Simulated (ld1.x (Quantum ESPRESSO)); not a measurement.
# No, PAW: configuration errors across variants

No, PAW, made with ld1.x (Quantum ESPRESSO) 7.5 (PBEsol, scalar-relativistic). Core [Xe] 4f14 5d10, reference 5f13.5 6s2 6p6 6d0.5 7s2 7p0. Waves: 6s (bound): rcut 1.60, rcutus 1.80 bohr; 7s (bound): rcut 1.60, rcutus 1.80 bohr; 6p (bound): rcut 2.60, rcutus 3.25 bohr; 7p (bound, empty): rcut 2.60, rcutus 3.25 bohr; 6d (bound): rcut 2.50, rcutus 3.25 bohr; 6d channel at 1 Ry: rcut 2.50, rcutus 3.25 bohr; 5f (bound): rcut 1.00, rcutus 1.40 bohr; 5f channel at 1.15 Ry: rcut 1.00, rcutus 1.40 bohr. Local part: all-electron potential smoothed inside 1.50 bohr (lloc = -1). Core correction: a·sin(br)/r model core inside 1.00 bohr. Augmentation charge: PSQ, radius 1.05 bohr.

All-electron excitation energies from the reference (eV): (1) 5f14 6s2 6p6 6d0 7s2 7p0 -3.335; (2) 5f14 6s2 6p6 6d0 7s1 7p0 3.566; (3) 5f14 6s2 6p6 6d0 7s0 7p0 16.407; (4) 5f14 6s2 6p6 6d0 7s1 7p1 0.239; (5) 5f14 6s2 6p6 6d1 7s1 7p0 0.548; (6) 5f13 6s2 6p6 6d0 7s0 7p0 45.144; (7) 5f14 6s2 6p6 6d0.5 7s1.5 7p0 -1.392.

The overlap operator is not positive definite (basis up to 400 Ry) in “base”, “waves 6d (bound): rcut 2.48, rcutus 2.62 bohr; 6d channel at 1 Ry: rcut 2.48, rcutus 2.62 bohr”, “waves 6d (bound): rcut 2.50, rcutus 2.84 bohr; 6d channel at 1 Ry: rcut 2.50, rcutus 2.84 bohr”, “waves 6d (bound): rcut 2.50, rcutus 3.36 bohr; 6d channel at 1 Ry: rcut 2.50, rcutus 3.36 bohr”, “waves 6d (bound): rcut 2.50, rcutus 3.76 bohr; 6d channel at 1 Ry: rcut 2.50, rcutus 3.76 bohr”, “waves 6d (bound): rcut 2.50, rcutus 4.12 bohr; 6d channel at 1 Ry: rcut 2.50, rcutus 4.12 bohr”, “waves 6d (bound): rcut 2.50, rcutus 4.40 bohr; 6d channel at 1 Ry: rcut 2.50, rcutus 4.40 bohr”, “waves 6d (bound): rcut 2.50, rcutus 4.84 bohr; 6d channel at 1 Ry: rcut 2.50, rcutus 4.84 bohr”. Such files are unfit for use, however small their errors in these radial tests.

Tests that are not counted but printed errors over 1 eV. “waves 6d (bound): rcut 2.50, rcutus 3.36 bohr; 6d channel at 1 Ry: rcut 2.50, rcutus 3.36 bohr”: 5f14 6s2 6p6 6d0.5 7s1.5 7p0 (pseudo-atom not self-consistent, printed error -18.0 eV).

Errors AE − PS in meV (a dash: test not solved or not reliable):

```csv
change,(1),(2),(3),(4),(5),(6),(7),bound ghosts
base,-181,-186,-191,-180,-195,-520,-188,not determined (overlap not positive)
"waves 6d (bound): rcut 2.48, rcutus 2.62 bohr; 6d channel at 1 Ry: rcut 2.48, rcutus 2.62 bohr",-180,-183,-185,-177,-202,-522,-190,not determined (overlap not positive)
"waves 6d (bound): rcut 2.50, rcutus 2.84 bohr; 6d channel at 1 Ry: rcut 2.50, rcutus 2.84 bohr",-179,-183,-185,-177,-201,-522,-190,not determined (overlap not positive)
"waves 6d (bound): rcut 2.50, rcutus 3.36 bohr; 6d channel at 1 Ry: rcut 2.50, rcutus 3.36 bohr",-181,-185,-190,-180,-4755,-567,–,not determined (overlap not positive)
"waves 6d (bound): rcut 2.50, rcutus 3.76 bohr; 6d channel at 1 Ry: rcut 2.50, rcutus 3.76 bohr",-182,-186,-191,-181,-297,-520,-236,not determined (overlap not positive)
"waves 6d (bound): rcut 2.50, rcutus 4.12 bohr; 6d channel at 1 Ry: rcut 2.50, rcutus 4.12 bohr",-182,-186,-192,-181,-201,-519,-191,not determined (overlap not positive)
"waves 6d (bound): rcut 2.50, rcutus 4.40 bohr; 6d channel at 1 Ry: rcut 2.50, rcutus 4.40 bohr",-182,-186,-192,-181,-201,-519,-191,not determined (overlap not positive)
"waves 6d (bound): rcut 2.50, rcutus 4.84 bohr; 6d channel at 1 Ry: rcut 2.50, rcutus 4.84 bohr",-182,-187,-193,-181,-200,–,–,not determined (overlap not positive)
```

(1) Give the same row for: waves 6d (bound): rcut 1.92, rcutus 2.04 bohr; 6d channel at 1 Ry: rcut 1.92, rcutus 2.04 bohr.

## Answers

(1) -180, -183, -185, -177, -202, -522, -190; bound ghosts: not determined (overlap not positive). Its overlap operator is not positive definite in a basis up to 400 Ry (lowest eigenvalue s -0.07, p -0.92), so the file is unfit for use: the generalised eigenproblem breaks down once the basis is large enough, and its test numbers describe a broken file.

Time and hardware: 9 timed runs behind this took 4.7 to 10 s of wall time each (median 5.3 s), on one thread (processor not recorded).
